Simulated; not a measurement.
## CH3BClF: structure from calculated spectroscopic constants

These gas-phase data were calculated for one isomer of CH3BClF at B3LYP-D3(BJ)/6-311G** (harmonic, unscaled wavenumbers; equilibrium rotational constants with average atomic masses):

| Quantity | Value |
| --- | --- |
| rotational constants | 8.697, 4.474, 3.008 GHz |
| all wavenumbers above 1500 cm⁻¹ | 3118, 3082, 3030 |
| dipole moment | 1.70 D (PBE0/def2-TZVPD) |

Candidates:

(1) `CB(F)Cl`, a singlet
(2) `FBCCl`, a singlet

Question: Which candidate do the data belong to?

Answer: Candidate (1). No mode falls between 2350 and 2900 cm⁻¹, where the B–H stretch of (2) would stand.

The same quantities for all candidates:

|  | rotational constants (GHz) | wavenumbers above 1500 cm⁻¹ | dipole (D) | E above the lowest, B3LYP-D3(BJ)/6-311G** (kcal/mol) |
| --- | --- | --- | --- | --- |
| (1) | 8.697, 4.474, 3.008 | 3118, 3082, 3030 | 1.70 | 0.0 |
| (2) | 34.4, 2.264, 2.152 | 3097, 3054, 2660 | 1.09 | 41.3 |

Harmonic stretches to hydrogen usually lie a few per cent above observed fundamentals. Each candidate is one conformer. Programs: an electronic-structure code.

Timing: 6 timed runs behind this (inputs of 7 atoms) needed 3.6 to 40 s of wall time each (median 22 s), on 2 threads of Arm Neoverse V2. Launch command: `dft run input.yaml --threads 2 --pin off --max-ram 4350MiB --events-out events.jsonl --progress --plain --runs-dir runs`. The hosts were shared, so the times are rough. The program was a development build.
